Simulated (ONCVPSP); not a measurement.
francium (Fr): ONCV pseudisation with LDA (Perdew-Wang 92), scalar-relativistic reference atom.

ONCVPSP 4.0.1 was run on this input:

```
# ATOM AND REFERENCE CONFIGURATION
# atsym  z   nc   nv     iexc    psfile
  Fr 87.00   13    2  -001012      upf
#
#   n    l    f
    1    0    2.00
    2    0    2.00
    2    1    6.00
    3    0    2.00
    3    1    6.00
    3    2   10.00
    4    0    2.00
    4    1    6.00
    4    2   10.00
    4    3   14.00
    5    0    2.00
    5    1    6.00
    5    2   10.00
    6    0    2.00
    6    1    6.00
#
# PSEUDOPOTENTIAL AND OPTIMIZATION
# lmax
    2
#
#   l,   rc,      ep,       ncon, nbas, qcut
    0    2.50    0.00    4    8    5.00
    1    2.65    0.00    4    7    4.90
    2    2.70    0.17    4    8    3.70
#
# LOCAL POTENTIAL
# lloc, lpopt,  rc(5),   dvloc0
    4    4    1.90    1.00
#
# VANDERBILT-KLEINMAN-BYLANDER PROJECTORs
# l, nproj, debl
    0    3    2.40
    1    1    0.80
    2    2    3.00
#
# MODEL CORE CHARGE
# icmod, fcfact, rcfact
    0    0.00    0.00
#
# LOG DERIVATIVE ANALYSIS
# epsh1, epsh2, depsh
   -3.00    5.00    0.02
#
# OUTPUT GRID
# rlmax, drl
    6.00    0.01
#
# TEST CONFIGURATIONS
# ncnf
    4
# nvcnf
#   n    l    f
    3
    6    0    2.00
    6    1    6.00
    7    0    1.00
#
    3
    6    0    2.00
    6    1    6.00
    7    0    0.50
#
    3
    6    0    2.00
    6    1    6.00
    7    1    1.00
#
    3
    6    0    2.00
    6    1    5.00
    7    0    1.00
#
```

Command:

```bash
oncvpsp.x < Fr.dat > Fr.out
```

The program printed (shortened: citation, most of the input echo, consistency checks and plot data are left out):

```
ONCVPSP  (Optimized Norm-Conservinng Vanderbilt PSeudopotential)
scalar-relativistic version 4.0.1

#   n    l    f        energy (Ha)
    1    0    2.00    -3.7244898E+03
    2    0    2.00    -6.8155585E+02
    2    1    6.00    -5.7612267E+02
    3    0    2.00    -1.6825515E+02
    3    1    6.00    -1.3855860E+02
    3    2   10.00    -1.1058906E+02
    4    0    2.00    -4.0825814E+01
    4    1    6.00    -3.1108383E+01
    4    2   10.00    -2.0599182E+01
    4    3   14.00    -9.1827189E+00
    5    0    2.00    -8.3532722E+00
    5    1    6.00    -5.4734903E+00
    5    2   10.00    -2.3178801E+00
    6    0    2.00    -1.2512744E+00
    6    1    6.00    -6.4705608E-01

Reference configufation results
  iterations    24
  all-electron total energy (Ha)   -2.42459405D+04

Begin loop to  construct optimized pseudo wave functions
and semi-local pseudopoentials for all angular momenta

   Wellstate for l =  0  n =  8
     eigenvalue =   1.1487
     asymptotic potential =   1.6487
     half-point radius =  4.2231

   Wellstate for l =  0  n = 10
     eigenvalue =   3.5487
     asymptotic potential =   4.0487
     half-point radius =  4.7412

Calculating optimized projector #   1

 for l=   0

    Fraction of norm inside rc  0.898006
    Optimizing pswf for qcut=   5.01 a_B^-1,  ecut=  12.53 Ha
    Residual kinetic energy error=  1.42D-06 Ha

    Energy error per electron        Cutoff
         Ha          eV             Ha
         0.01000     0.27211        6.43
         0.00100     0.02721        8.51
         0.00010     0.00272       10.20
         0.00001     0.00027       11.43

Calculating optimized projector #   2

 for l=   0

    Fraction of norm inside rc  0.170787
    Optimizing pswf for qcut=   5.01 a_B^-1,  ecut=  12.53 Ha
    Residual kinetic energy error=  2.46D-05 Ha

    Energy error per electron        Cutoff
         Ha          eV             Ha
         0.01000     0.27211        7.25
         0.00100     0.02721        9.67
         0.00010     0.00272       11.48
         0.00001     0.00027       16.56

Calculating optimized projector #   3

 for l=   0

    Fraction of norm inside rc  0.101284
    Optimizing pswf for qcut=   5.01 a_B^-1,  ecut=  12.53 Ha
    Residual kinetic energy error=  1.95D-04 Ha

    Energy error per electron        Cutoff
         Ha          eV             Ha
         0.01000     0.27211        8.76
         0.00100     0.02721       10.81
         0.00010     0.00272       15.15
         0.00001     0.00027       28.73

Calculating optimized projector #   1

 for l=   1

    Fraction of norm inside rc  0.744876
    Optimizing pswf for qcut=   4.90 a_B^-1,  ecut=  12.03 Ha
    Residual kinetic energy error=  2.14D-06 Ha

    Energy error per electron        Cutoff
         Ha          eV             Ha
         0.01000     0.27211        4.66
         0.00100     0.02721        7.81
         0.00010     0.00272        9.63
         0.00001     0.00027       11.24

WARNING wellstate: moderately localized bound state found for n= 6 l=  2
WARNING scattering state with energy  0.05000000
WARNING will be used for the first projector

   Wellstate for l =  2  n =  7
     eigenvalue =   0.0500
     asymptotic potential =   0.5500
     half-point radius = 13.0086

   Wellstate for l =  2  n =  9
     eigenvalue =   3.0500
     asymptotic potential =   3.5500
     half-point radius =  4.8176

Calculating optimized projector #   1

 for l=   2

    Fraction of norm inside rc  0.104403
    Optimizing pswf for qcut=   3.71 a_B^-1,  ecut=   6.87 Ha
    Residual kinetic energy error=  9.33D-06 Ha

    Energy error per electron        Cutoff
         Ha          eV             Ha
         0.01000     0.27211        1.71
         0.00100     0.02721        2.57
         0.00010     0.00272        3.81
         0.00001     0.00027        7.00

Calculating optimized projector #   2

 for l=   2

    Fraction of norm inside rc  0.146888
    Optimizing pswf for qcut=   3.71 a_B^-1,  ecut=   6.87 Ha
    Residual kinetic energy error=  8.09D-03 Ha

    Energy error per electron        Cutoff
         Ha          eV             Ha
         0.01000     0.27211        6.30
         0.00100     0.02721       11.00
         0.00010     0.00272       34.90
         0.00001     0.00027       41.32

Construct Vanderbilt / Kleinmman-Bylander projectors

B matrix Hermiticity error, ll=   0
   1   2   -2.5292E-04
   1   3   -3.7569E-04
   2   3   -1.5704E-04

  Orthonormal projector coefficients  6.5171E+00  1.0504E+00  2.2145E-01

B matrix Hermiticity error, ll=   2
   1   2   -7.8087E-05

  Orthonormal projector coefficients  2.3521E+00  5.0205E-01

Pseudoatom total energy  -19.156466

Diagnostic tests using Vanderbilt-Kleinman-Bylander pseudopotentials
  1 or more projectors used as specified by nproj input data

   l    rcore       rmatch      e in        delta e   norm test  slope test

   0   2.5099605   2.5861684  -1.2512744   0.0000002   1.0001005   1.0001009
   0   2.5099605   2.5861684   1.1487256   0.0000205   1.0001873   1.0001873
   0   2.5099605   2.5861684   3.5487256   0.0000045   1.0003601   1.0003601

   1   2.6646901   2.7455958  -0.6470561  -0.0000012   0.9999984   1.0000044

   2   2.7129428   2.7953137   0.0500000   0.0000023   1.0000538   1.0000538
   2   2.7129428   2.7953137   3.0500000   0.0000573   1.0001994   1.0001994

 Testing for bound ghosts
   n   l    E NL Schr. Eq   E Basis Diag.   E Cutoff

   1   0       -1.251274       -1.251274     55.59

   2   1       -0.647057       -0.647030     21.81

   3   2       -0.152259       -0.144201     46.70

 Testing for highly-localized positive-energy ghosts
       l    <radius>/rc     E Basis Diag.   E Cutoff

       0        0.286444        6.691133     55.59  WARNING - GHOST(+)

Test configuration 0

   n   l     f        eae           eps        diff
   1   0  2.0000-3724.48983433
   2   0  2.0000 -681.55584938
   2   1  6.0000 -576.12267043
   3   0  2.0000 -168.25515173
   3   1  6.0000 -138.55860141
   3   2 10.0000 -110.58905652
   4   0  2.0000  -40.82581375
   4   1  6.0000  -31.10838348
   4   2 10.0000  -20.59918182
   4   3 14.0000   -9.18271892
   5   0  2.0000   -8.35327223
   5   1  6.0000   -5.47349033
   5   2 10.0000   -2.31788009
   6   0  2.0000   -1.25127437   -1.25127417    2.04D-07
   6   1  6.0000   -0.64705608   -0.64705732   -1.25D-06

    Total energies and differences
      AE_ref= -2.42459405D+04  AE_tst= -2.42459405D+04  dif=  0.00D+00
      PS_ref= -1.91564658D+01  PS_tst= -1.91564658D+01  dif=  0.00D+00
      PSP excitation error=  0.00D+00

Test configuration 1

   n   l     f        eae           eps        diff
   1   0  2.0000-3724.29197302
   2   0  2.0000 -681.35802131
   2   1  6.0000 -575.92486358
   3   0  2.0000 -168.05729585
   3   1  6.0000 -138.36074999
   3   2 10.0000 -110.39120334
   4   0  2.0000  -40.62798694
   4   1  6.0000  -30.91056673
   4   2 10.0000  -20.40137329
   4   3 14.0000   -8.98491407
   5   0  2.0000   -8.15565158
   5   1  6.0000   -5.27595250
   5   2 10.0000   -2.12051675
   6   0  2.0000   -1.05465078   -1.05465945   -8.67D-06
   6   1  6.0000   -0.45346187   -0.45347062   -8.75D-06
   7   0  1.0000   -0.08576414   -0.08577182   -7.68D-06

    Total energies and differences
      AE_ref= -2.42459405D+04  AE_tst= -2.42460945D+04  dif= -1.54D-01
      PS_ref= -1.91564658D+01  PS_tst= -1.93104695D+01  dif= -1.54D-01
      PSP excitation error=  1.50D-05

Test configuration 2

   n   l     f        eae           eps        diff
   1   0  2.0000-3724.38524959
   2   0  2.0000 -681.45128609
   2   1  6.0000 -576.01812024
   3   0  2.0000 -168.15057185
   3   1  6.0000 -138.45402431
   3   2 10.0000 -110.48447826
   4   0  2.0000  -40.72125270
   4   1  6.0000  -31.00382879
   4   2 10.0000  -20.49463231
   4   3 14.0000   -9.07817176
   5   0  2.0000   -8.24884117
   5   1  6.0000   -5.36911110
   5   2 10.0000   -2.21360942
   6   0  2.0000   -1.14747195   -1.14748194   -9.99D-06
   6   1  6.0000   -0.54515414   -0.54516419   -1.01D-05
   7   0  0.5000   -0.15403059   -0.15404020   -9.61D-06

    Total energies and differences
      AE_ref= -2.42459405D+04  AE_tst= -2.42460347D+04  dif= -9.42D-02
      PS_ref= -1.91564658D+01  PS_tst= -1.92507069D+01  dif= -9.42D-02
      PSP excitation error=  7.90D-06

Test configuration 3

   n   l     f        eae           eps        diff
   1   0  2.0000-3724.34718896
   2   0  2.0000 -681.41327317
   2   1  6.0000 -575.98008872
   3   0  2.0000 -168.11261595
   3   1  6.0000 -138.41606573
   3   2 10.0000 -110.44651986
   4   0  2.0000  -40.68331551
   4   1  6.0000  -30.96589023
   4   2 10.0000  -20.45669330
   4   3 14.0000   -9.04023436
   5   0  2.0000   -8.21088678
   5   1  6.0000   -5.33114066
   5   2 10.0000   -2.17561418
   6   0  2.0000   -1.10948568   -1.10868466    8.01D-04
   6   1  6.0000   -0.50635930   -0.50563949    7.20D-04
   7   1  1.0000   -0.04778555   -0.04784673   -6.12D-05

    Total energies and differences
      AE_ref= -2.42459405D+04  AE_tst= -2.42460310D+04  dif= -9.05D-02
      PS_ref= -1.91564658D+01  PS_tst= -1.92472574D+01  dif= -9.08D-02
      PSP excitation error=  3.15D-04

Test configuration 4

   n   l     f        eae           eps        diff
   1   0  2.0000-3724.65543292
   2   0  2.0000 -681.71970065
   2   1  6.0000 -576.28670453
   3   0  2.0000 -168.41809506
   3   1  6.0000 -138.72155575
   3   2 10.0000 -110.75199993
   4   0  2.0000  -40.98805406
   4   1  6.0000  -31.27053986
   4   2 10.0000  -20.76124580
   4   3 14.0000   -9.34469956
   5   0  2.0000   -8.51338480
   5   1  6.0000   -5.63291876
   5   2 10.0000   -2.47507665
   6   0  2.0000   -1.38797272   -1.38716219    8.11D-04
   6   1  5.0000   -0.76321682   -0.76250813    7.09D-04
   7   0  1.0000   -0.28271396   -0.28269412    1.98D-05

    Total energies and differences
      AE_ref= -2.42459405D+04  AE_tst= -2.42454901D+04  dif=  4.50D-01
      PS_ref= -1.91564658D+01  PS_tst= -1.87060336D+01  dif=  4.50D-01
      PSP excitation error= -4.48D-05
```

The run took about 3.6 s on one core of a shared server CPU.
